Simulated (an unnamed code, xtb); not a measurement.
One start, two levels: C2H4FSi (charge -1), drawn as [H]/[Si-]=C\CF.

```xyz
8

C     -0.7067     0.0302    -0.4129
C      0.2931    -0.7535     0.3785
F      0.4348    -0.2054     1.6406
Si    -0.4291     1.6339    -0.8163
H     -1.6221    -0.4465    -0.7480
H      1.2757    -0.7536    -0.1392
H     -0.0549    -1.8027     0.4797
H      0.8093     2.2977    -0.3826
```
Charge -1, spin multiplicity 1.

With GFN2-xTB in xtb 6.7.1 the first stationary point (minimum of the loosely bound pieces) lies 102.8 kJ/mol below the start; it ends as a complex of C2H4Si + F (closest contact C2···F3 2.1 Å, total charge -1); point group C1.

**Question.** What does B3LYP (VWN5)-D3(BJ)/def2-TZVPD, restricted in the unnamed code give from the same start?

**Answer.** A different structure: the first stationary point (minimum) lies 85.0 kJ/mol below the start; the intended bonds are there; point group C1.
Distances (Å): C1–C2 1.465, C1–Si4 1.773, C1–H5 1.093, C2–F3 1.480, C2–H6 1.091, C2–H7 1.098, Si4–H8 1.555; angles (°): C2–C1–Si4 128.2, C2–C1–H5 113.5, Si4–C1–H5 118.2, C1–C2–F3 113.5, C1–C2–H6 112.0, C1–C2–H7 114.5, F3–C2–H6 104.3, F3–C2–H7 101.6, H6–C2–H7 110.0, C1–Si4–H8 97.6. GFN2-xTB: Which piece holds the charge is not read from the run.
GFN2-xTB: Distances between the pieces and their soft modes are only loosely converged.
B3LYP (VWN5)-D3(BJ): Another start of this set ends 188.4 kJ/mol lower at this level (C/C=[Si-]\F; Cs). Bonds are judged by distance (1.2 times the sum of covalent radii, 1.32 for bridging hydrogen, 1.5 where pieces are held stiffly; atoms across a flat four-ring of two O, N, S or halogen bridges, and doubly bridged s-block atoms, are not joined).
